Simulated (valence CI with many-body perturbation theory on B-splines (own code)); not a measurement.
Questions on Bh36+

Computed by relativistic CI+MBPT: three valence electrons over a frozen Dirac-Fock core [Xe] 4f14, radial functions for each j: 9 s, 9 p, 10 d, 8 f, 5 g, 3 h, 1 i, with the one-electron correlation potential Σ1, the two-electron term Σ2, the three-electron term Σ3, Breit, model QED; selected CI, second order for the rest (own B-spline code, finite nucleus).

The last digits are not significant, and no measured levels were compared; by estimate large intervals hold to a few tenths of a per cent, small ones and those within an open d or f shell to about a per cent. Only levels of the ground parity were solved; by the run's estimate the other parity begins above the list, which can be wrong where configurations are misplaced.

Levels are named by their leading jj configuration (3d3/2^4 stands for four electrons in 3d with j = 3/2), which in mixed levels can hold well under half, so a name can repeat and another be missing.

Rates and lifetimes use the calculated energies. Strong lines usually hold to 10 to 20 %, long lifetimes can be off by a factor of two.

(1) What is the ground level?

(2) What is the ionisation energy?

(3) Name the longest-lived excited levels whose lifetime is computed, and their main decay.

(4) How well does LS coupling describe the low levels?

Results:

(1) (5d3/2^3) J=3/2, composition 41 % 5d3 2D + 41 % 5d3 4F + 12 % 5d3 2P, g = 0.748.

(2) 1238.8 eV; NIST lists 1237 ± 5 eV (theoretical).

(3) (5d3/2^2 5d5/2) J=9/2 at 249970 cm⁻¹ lives 9370 s, mostly by E2 to (5d3/2^2 5d5/2) J=5/2.

(4) Among the lowest 19 levels the leading LS term, summed over configurations, holds 57 % on average. For single configurations the figures are 57 % in LS and 99 % in jj coupling. Terms mix most in the J = 3/2 level at 236740 cm⁻¹, where the leading one holds 38 %.

Cost: the run behind this took 66 s (wall time) on one thread of Arm Neoverse V2. The host was shared, so the time is rough.
